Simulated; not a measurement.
Coulomb parameter of the 5d shell of the tungsten ion W3+ in the model configuration [Xe] 4f14 5d2 6s1, as a second difference U = [E(n + 0.5) + E(n - 0.5) - 2 E(n)] / (0.5)^2 with all orbitals relaxed. "Bare": the charge of the atom changes with n. "Screened": the 6s shell takes up the change at fixed total charge, which measures U(5d,5d) + U(6s,6s) - 2 U(5d,6s). Method: Dirac Kohn-Sham, PBE, spin-unpolarised, spherical densities, finite nucleus; open shells are shared between the two j in proportion to 2j + 1; Fermi nuclear charge, rms radius 5.3658 fm; computed with a radial shooting solver on a logarithmic mesh with Libxc functionals. Estimate both.

Answer. U(bare) = 12.120 eV, U(screened by 6s) = 0.984 eV.

Timing: 5 timed runs behind this took 0.13 to 0.14 s of wall time each (median 0.13 s), on one thread (processor not recorded).
